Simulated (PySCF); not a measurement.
strontium atom (Sr), singlet (core potentials on Sr).

Input for PySCF:
```python
from pyscf import gto, scf, dft, solvent

mol = gto.Mole()
mol.atom = '''
    Sr    0.00000000    0.00000000    0.00000000
'''
mol.basis = 'def2-svp'
mol.ecp = {'Sr': 'def2-svp'}
mol.verbose = 4
mol.build()

mf = dft.RKS(mol)
mf.xc = 'm062x'
mf = mf.PCM()
mf.with_solvent.method = 'IEF-PCM'
mf.with_solvent.eps = 7.4257
mf.kernel()
```

**Question.** Predict the total energy from PySCF with M062X/def2-SVP, IEF-PCM(tetrahydrofuran).

**Answer.** -30.6159 Eh

**Question.** Give the HOMO-LUMO gap at the level M062X/def2-SVP, IEF-PCM(tetrahydrofuran).

**Answer.** 4.27 eV

**Question.** Give the number of basis functions at the level M062X/def2-SVP, IEF-PCM(tetrahydrofuran).

**Answer.** 23
